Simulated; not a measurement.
Values are calculated unless marked as measured or tabulated.
Ionisation of Rf, [Rn] 5f14 6d2 7s2, to Rf+, [Rn] 5f14 6d1 7s2, under several functionals. Scalar-relativistic Kohn-Sham, spin-unpolarised, spherical densities, finite nucleus; a radial shooting solver on a logarithmic mesh with Libxc functionals.

functional	E(Rf) (hartree)	Exc (hartree)	IE (eV)	-e(HOMO) (eV)	<r> HOMO (bohr)	IE error (eV)
OLYP	-38472.5700	-604.6864	5.369	1.932	2.861	-0.651
MS2 meta-GGA	-38460.4309	-590.0644	5.634	2.157	2.820	-0.386
exchange-only B88	-38456.5661	-588.1518	4.809	1.472	2.953	-1.211
r2SCAN	-38465.6183	-592.5487	5.506	2.052	2.815	-0.514
exchange-only PBE	-38454.1783	-585.7838	4.813	1.503	2.985	-1.207
TASK exchange with Perdew-Wang LDA correlation	-38463.5121	-588.0292	5.090	1.617	2.747	-0.930

NIST Atomic Spectra Database: 6.02 eV (theoretical). Closest: MS2 meta-GGA. The Delta-SCF values span 0.82 eV, the total energies 18.39 hartree. The highest occupied level is 6d. Spin polarisation and multiplet splitting are left out, so open shells lie too high by an amount that depends on their filling. Spin-orbit splitting is averaged out at the scalar-relativistic level.

Beside tabulated values, note that spin-unpolarised runs miss the spin-polarisation part of the exchange energy of open shells, and scalar-relativistic runs lack spin-orbit coupling.

Timing: 12 timed runs behind this needed 0.2 to 0.27 s of wall time each (median 0.25 s), on one thread (processor not recorded).
